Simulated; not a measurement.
Reaction (ligand exchange at a B–C bond): `BCCCCl` + CH₃NH₂ → `BNC` + `CCCCl`

Gas-phase electronic energies from the program, PBE0-D4/def2-TZVP geometries. CCSD(T)/CBS is the MP2 limit (def2-TZVPP, def2-QZVPP) plus CCSD(T) − MP2 in def2-TZVPP, frozen cores. Functionals use def2-TZVPP. B3LYP here is the variant with VWN-RPA as its local correlation; programs differ in this. Each species was taken in one conformer, which may not be the lowest.

| level | ΔE (kJ/mol) |
| --- | --- |
| B3LYP | -163.8 |
| HF/def2-QZVPP | -153.9 |

Q: What does CCSD(T)/CBS give? (Best estimate.)

A: the program gave: -157.7 kJ/mol. The listed levels differ from it by -6.1, 3.8 kJ/mol.

Largest T1 diagnostic among the species: 0.012.

In def2-TZVPP, CCSD(T) changes the Hartree–Fock value by −5.8 kJ/mol (the triples alone add −1.7 kJ/mol) and MP2 changes it by −6.9 kJ/mol.

CCSD(T)/CBS has its own doubt, a few kJ/mol and more with outer-core shells, so smaller differences from it don't rank the levels.

Wall times of runs on species here (7 to 13 atoms): PBE0-D4/def2-TZVPP single point (4 runs), 0.85 to 4.2 s each; CCSD(T)/def2-TZVPP single point (4 runs), 7 s to 7.6 min each. They ran on 2 to 4 threads of Arm Neoverse V1 or Arm Neoverse V2 (where recorded). Some hosts were shared, and the program was a development build.
